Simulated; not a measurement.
Reaction (substitution at a C–B bond): `C=C(C)BC` + `[SH][Au]` → `C[S][Au]` + `BC(=C)C`

Computed with an electronic-structure code on PBE0-D4/def2-TZVP structures; ΔE is electronic, products minus reactants. CCSD(T)/CBS is the MP2 limit (def2-TZVPP, def2-QZVPP) plus CCSD(T) − MP2 in def2-TZVPP, frozen cores. Elements past krypton have def2 core potentials. For Au outer-core shells are correlated without core-valence functions, which leaves a few kJ/mol of doubt a bond. Each species was taken in one conformer, which may not be the lowest.

```csv
species,CCSD(T)/CBS(def2) energy (Eh)
`C=C(C)BC`,-182.40596
`[SH][Au]`,-533.91058
`C[S][Au]`,-573.16596
`BC(=C)C`,-143.12562
```

Question: Work out ΔE.

Answer: ΔE = (-573.16596) + (-143.12562) − (-182.40596) − (-533.91058) = 0.02496 Eh = +15.7 kcal/mol.

Largest T1 diagnostic among the species: 0.025, so the coupled-cluster value is less sure than usual.

In def2-TZVPP, CCSD(T) changes the Hartree–Fock value by −1.0 kcal/mol (the triples alone add −0.5 kcal/mol) and MP2 changes it by −1.8 kcal/mol. From PBE to PBE0 (25 % exact exchange), in def2-TZVPP and without D4, ΔE moves by +1.2 kcal/mol.

Wall-clock times of runs on species here (3 to 14 atoms): PBE0-D4/def2-TZVPP single point (4 runs), 1.8 to 2.7 s each on 2 to 4 threads; PBE0-D4/def2-TZVP vibrational analysis (3 runs), 16 s to 2 min each on 2 threads. The processor was Arm Neoverse V2 (where recorded). Some hosts were shared, so the times are rough. The program was a development build.
